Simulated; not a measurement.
C₅H₁₅BN₂, SMILES `CB(N(C)C)N(C)C` at its PBE0-D4/def2-TZVP geometry, where that method's forces vanish. Total charge 0; spin multiplicity 1.

```xyz
23

C     2.0592   -0.3962   -0.3057
B     0.5116   -0.1187   -0.0829
N    -0.2573   -0.9382    0.8020
C    -1.4005   -0.4738    1.5470
C     0.1132   -2.2775    1.1799
N    -0.0920    0.9878   -0.7545
C    -1.4979    1.1047   -1.0466
C     0.6748    2.0379   -1.3733
H     2.6494    0.3809    0.1946
H     2.3463   -0.3708   -1.3608
H     2.4025   -1.3436    0.1100
H    -2.3349   -0.9728    1.2525
H    -1.2538   -0.6754    2.6167
H    -1.5312    0.6003    1.4311
H    -0.7386   -2.9603    1.0620
H     0.4314   -2.3357    2.2309
H     0.9202   -2.6546    0.5556
H    -2.0240    0.1845   -0.8006
H    -1.6406    1.2909   -2.1192
H    -1.9790    1.9352   -0.5102
H     0.3348    3.0253   -1.0333
H     0.5755    2.0211   -2.4681
H     1.7309    1.9489   -1.1273
```

(1) What forces (eV/Å) does PBE-D4/def2-TZVPP give on these atoms in the Gaussian-basis code of the program? (An estimate is asked.)

Results:

(1) The program gave:
```
C1  -0.109  0.010  0.003
B2   0.210 -0.053 -0.032
N3   0.014  0.025 -0.048
C4  -0.091  0.040  0.044
C5   0.035 -0.101  0.015
N6   0.008 -0.029  0.039
C7  -0.108  0.007 -0.009
C8   0.071  0.080 -0.031
H9   0.133  0.142  0.090
H10  0.077  0.001 -0.201
H11  0.078 -0.189  0.081
H12 -0.212 -0.101 -0.043
H13  0.019 -0.042  0.233
H14 -0.034  0.216 -0.014
H15 -0.175 -0.159 -0.017
H16  0.062 -0.029  0.229
H17  0.171 -0.080 -0.126
H18 -0.116 -0.182  0.044
H19 -0.042  0.045 -0.229
H20 -0.122  0.179  0.101
H21 -0.064  0.219  0.059
H22 -0.020  0.012 -0.236
H23  0.216 -0.010  0.047
```

Wall-clock times of runs on this molecule (23 atoms): PBE0-D4/def2-TZVPP single point, 3.3 s; PBE-D4/def2-TZVPP single point, 4 s; PBE0-D4/def2-TZVP relaxation, 17 s. They ran on one NVIDIA H100 GPU, with 2 threads (processor not recorded). Some GPUs were shared, so the times are rough. The program was a development build.
